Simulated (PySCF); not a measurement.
cis-[Cr(NCS)2(H2O)4]+: Cr(III) (d3), charge +1. The structure is a PBE0-D3(BJ)/def2-SVP geometry optimised for multiplicity 4; coordination octahedral, point group C1, metal–donor distances 1.89–2.12 Å.

```
19

Cr    0.000    0.000    0.000
N     1.884   -0.121    0.002
C     2.906    0.526    0.025
S     4.261    1.318    0.054
O    -2.079   -0.066    0.010
H    -2.585    0.758   -0.007
H    -2.672   -0.827   -0.013
N    -0.218    1.875   -0.001
C     0.444    2.888    0.032
S     1.257    4.229    0.074
O    -0.175   -2.110    0.007
H     0.221   -2.530    0.784
H     0.233   -2.541   -0.759
O     0.026   -0.098    2.038
H     0.937    0.052    2.340
H    -0.517    0.581    2.466
O     0.033   -0.090   -2.038
H     0.951    0.038   -2.328
H    -0.485    0.611   -2.462
```

Method (PySCF 2.14, density fitting): CASSCF(3,5) with orbitals averaged over all microstates of the shell, strongly contracted NEVPT2 on the averaged canonical orbitals; basis x2c-TZVPall on the metal, x2c-SVPall elsewhere; spin-free X2C; gas phase; spin-orbit coupling by state interaction with the mean-field operator over all roots.

Question: What is the ground state?

Answer: 4A2g-like (S = 3/2, orbital degeneracy 1), with 3.0 electrons in the lower (t2g-type) set and 0.0 in the upper (eg-type) set, by NEVPT2.

Question: Where do the spin-allowed transitions within the shell lie?

Answer: By NEVPT2, the lowest six: 4T2g-like at 16146 cm⁻¹ (619 nm); 4T2g-like at 16556 cm⁻¹ (604 nm); 4T2g-like at 18371 cm⁻¹ (544 nm); 4T1g-like at 21900 cm⁻¹ (457 nm); 4T1g-like at 26460 cm⁻¹ (378 nm); 4T1g-like at 27591 cm⁻¹ (362 nm). The strongest, at 18371 cm⁻¹, has f = 2.8e-04.

Question: Which is the lowest state of another spin?

Answer: 2Eg-like at 16532 cm⁻¹ by NEVPT2; CASSCF alone puts it at 18286 cm⁻¹ above the same ground state.

Question: What ligand-field parameters describe the result?

Answer: At CASSCF level (the NEVPT2 levels don't fit a ligand-field model well): orbital energies 0, 310, 2012, 13404, 17529 cm⁻¹; 10Dq = 14692 cm⁻¹ (difference of the means of the two sets); B = 998 cm⁻¹; C = 3760 cm⁻¹; B over its free-ion value at the same level 0.864; rms of the fit 173 cm⁻¹; ζ = 253 cm⁻¹ (free ion 278).

Question: What magnetic behaviour follows?

Answer: The ground multiplet follows a spin Hamiltonian with S = 3/2, g = 1.966, 1.968, 1.972, D = -0.34 cm⁻¹, E/|D| = 0.11 (spin-orbit part alone); the lowest levels hold 100 % of the spin-free ground state. μeff is 3.84 μB at 300 K and 3.81 μB at 10 K; the spin-only value is 3.88 μB.

NEVPT2 lifts 4T2g-like from 13827 to 16146 cm⁻¹; on the d shell alone it tends to overshoot states that fill the eg-type orbitals. NEVPT2 on the d shell alone tends to put d–d bands too high for such charged or covalently bound ions.

The job took 69 s on one thread of Arm Neoverse N1 (shared host), with 236 basis functions and a peak of 1.1 GiB, launched as `OMP_NUM_THREADS=1 python lf_run.py task.json out`.
